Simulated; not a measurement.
Consider the redistribution: `[OH][Zr]([OH])([OH])[F]` + `F[C@H]1S[Si@@H]1F` → `[OH][Zr]([OH])([F])[F]` + `O[C@@H]1S[Si@H]1F`.

Gas-phase electronic energies from the program, PBE0-D4/def2-TZVP geometries. CBS: MP2 limit from def2 TZ/QZ plus the TZ coupled-cluster correction, frozen cores. DFT in def2-TZVPP. B3LYP here is the variant with VWN-RPA as its local correlation; programs differ in this. def2 core potentials past Kr. For Zr outer-core shells are correlated without core-valence functions, which leaves a few kJ/mol of doubt a bond. One conformer a species, not always the lowest.

Is it downhill or uphill in electronic energy at CCSD(T)/CBS, and by how much? (Best estimate.)

The calculation gave: Downhill: ΔE = -0.65 eV.

What do these levels give: B3LYP-D4, BHLYP-D4, ωB97M-V, PBE, revPBE, PBE0, RPA@PBE/def2-TZVPP, CCSD(T)/def2-SVP, SCS-MP2/def2-TZVPP, HF/def2-QZVPP, MP2/def2-QZVPP, CCSD/CBS(def2)? (Estimate.)

Computed: B3LYP-D4 -0.66, BHLYP-D4 -0.64, ωB97M-V -0.64, PBE -0.69, revPBE -0.71, PBE0 -0.68, RPA@PBE/def2-TZVPP -0.65, CCSD(T)/def2-SVP -0.72, SCS-MP2/def2-TZVPP -0.66, HF/def2-QZVPP -0.64, MP2/def2-QZVPP -0.67, CCSD/CBS(def2) -0.64 eV.

What do rigid-rotor, harmonic-oscillator terms from PBE0-D4/def2-TZVP frequencies (298.15 K, 1 bar) make of the CCSD(T)/CBS value? (Best estimate.)

The program gave: ΔZPE = +0.07 eV, ΔH = -0.61 eV, ΔS = -15 J/(mol·K), ΔG = -0.56 eV.

Largest T1 diagnostic among the species: 0.017.

At CCSD(T), def2-SVP lies −0.07 eV from the extrapolated value and def2-TZVPP −0.01 eV. Leaving LDA and LC-ωPBE aside and taking each functional with its dispersion term where it has one, the values, not all of them listed here, spread over 0.09 eV, from revPBE-D4 to CAM-B3LYP-D4. LDA lies +0.04 eV from PBE without D4.

Wall-clock times of runs on species here (7 to 8 atoms): revPBE-D4/def2-TZVPP single point (4 runs), 1.6 to 2.8 s each; PBE0-D4/def2-TZVPP single point (4 runs), 2 to 4 s each; CAM-B3LYP-D4/def2-TZVPP single point (4 runs), 2.5 to 4.8 s each; B97M-V/def2-TZVPP single point (4 runs), 7 to 13 s each; MP2/def2-QZVPP single point (4 runs), 10 to 23 s each; CCSD(T)/def2-TZVPP single point (4 runs), 95 s to 3 min each. They ran on 2 to 4 threads of various AMD EPYC and Arm Neoverse processors. The hosts were shared with other jobs. The program was a development build.
